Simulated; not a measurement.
Values are calculated unless marked as measured or tabulated.
All-electron atom: the americium ion Am+ in [Rn] 5f6 7s1 7p1 (not the ground configuration). Level of theory: Dirac Kohn-Sham, PBE, spin-unpolarised, spherical densities, finite nucleus; open shells fill j = l - 1/2 first; Fermi nuclear charge, rms radius 5.9048 fm (a radial shooting solver on a logarithmic mesh with Libxc functionals).

Normalised radial functions P(r) = r R(r) (large component), r in bohr:

r           5d5/2    6s1/2    5f5/2
0.001661   0.0001   0.0993   0.0000
0.001949   0.0001   0.1074   0.0000
0.002288   0.0002   0.1154   0.0000
0.002706   0.0003   0.1232   0.0000
0.003176   0.0005   0.1297   0.0000
0.003756   0.0008   0.1349   0.0000
0.004408   0.0012   0.1376   0.0000
0.005173   0.0018   0.1373   0.0000
0.00612    0.0029   0.1327   0.0000
0.007181   0.0045   0.1232   0.0001
0.008427   0.0069   0.1076   0.0001
0.009969   0.0107   0.0837   0.0002
0.0117     0.0162   0.0532   0.0003
0.01384    0.0248   0.0131   0.0006
0.01624    0.0368  -0.0318   0.0010
0.01906    0.0538  -0.0806   0.0017
0.02254    0.0789  -0.1314   0.0030
0.02646    0.1115  -0.1730   0.0050
0.0313     0.1569  -0.2007   0.0086
0.03673    0.2116  -0.2026   0.0142
0.0431     0.2769  -0.1727   0.0230
0.05098    0.3531  -0.1032   0.0374
0.05983    0.4248  -0.0045   0.0581
0.07021    0.4827   0.1111   0.0880
0.08305    0.5087   0.2224   0.1315
0.09746    0.4783   0.2835   0.1861
0.1153     0.3678   0.2651   0.2563
0.1353     0.1798   0.1539   0.3311
0.1588    -0.0751  -0.0312   0.4043
0.1878    -0.3692  -0.2443   0.4639
0.2204    -0.6048  -0.3809   0.4854
0.2587    -0.7183  -0.3765   0.4533
0.306     -0.6396  -0.1905   0.3473
0.3591    -0.3597   0.1090   0.1748
0.4247     0.0982   0.4221  -0.0678
0.4984     0.5860   0.5748  -0.3291
0.5849     1.0005   0.4915  -0.5822
0.6919     1.2475   0.1550  -0.7964
0.812      1.2630  -0.2941  -0.9210
0.9605     1.0860  -0.7309  -0.9570
1.127      0.8180  -0.9838  -0.9111
1.323      0.5404  -1.0284  -0.8085
1.565      0.3026  -0.8866  -0.6663
1.836      0.1503  -0.6553  -0.5211
2.155      0.0637  -0.4164  -0.3839
2.549      0.0214  -0.2191  -0.2611
2.991      0.0062  -0.1005  -0.1697
3.539      0.0013  -0.0366  -0.1005
4.153      0.0002  -0.0113  -0.0562
4.873      0.0000  -0.0028  -0.0283
5.765      0.0000  -0.0005  -0.0121
6.765      0.0000  -0.0001  -0.0046
7.939      0.0000  0.0000  -0.0015
9.391      0.0000  0.0000  -0.0004
11.02      0.0000  0.0000  -0.0001
13.04      0.0000  0.0000  0.0000
15.3       0.0000  0.0000  0.0000

5d5/2: eigenvalue -119.12 eV, 2 radial nodes at r = 0.152, 0.411 bohr, <r> = 0.836 bohr, 90 % of the charge inside 1.22 bohr. 6s1/2: eigenvalue -62.072 eV, 5 radial nodes at r = 0.0145, 0.0602, 0.155, 0.340, 0.733 bohr, <r> = 1.38 bohr, 90 % of the charge inside 1.95 bohr. 5f5/2: eigenvalue -14.864 eV, 1 radial node at r = 0.407 bohr, <r> = 1.25 bohr, 90 % of the charge inside 2.01 bohr.

Cost: the calculation behind this took 0.22 s on one thread (processor not recorded).
